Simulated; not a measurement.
The gradient vanishes at this geometry of C2H9FSi2 (drawn as C[Si@H]([SiH3])CF).

```xyz
14

C     -0.1693     1.4242    -1.2387
Si     0.5463     0.0490    -0.1644
Si    -0.6731    -1.9544    -0.3616
C      0.5953     0.5984     1.6687
F     -0.7186     0.8050     2.1511
H     -0.2198     1.1182    -2.2932
H      0.4506     2.3305    -1.1751
H     -1.1859     1.6789    -0.9073
H      1.9774    -0.2167    -0.5422
H     -0.1250    -2.9985     0.5621
H     -0.5832    -2.4780    -1.7628
H     -2.1190    -1.7450    -0.0361
H      1.0771    -0.1581     2.3102
H      1.1474     1.5466     1.7894
```
Charge 0, spin multiplicity 1.

**Question.** Is this stationary point a minimum or a saddle point for PBE/def2-TZVP, restricted as run? Give the evidence from the Hessian.

**Answer.** Minimum. Harmonic wavenumbers (cm⁻¹): 54, 85, 104, 137, 144, 184 (the lowest ones).
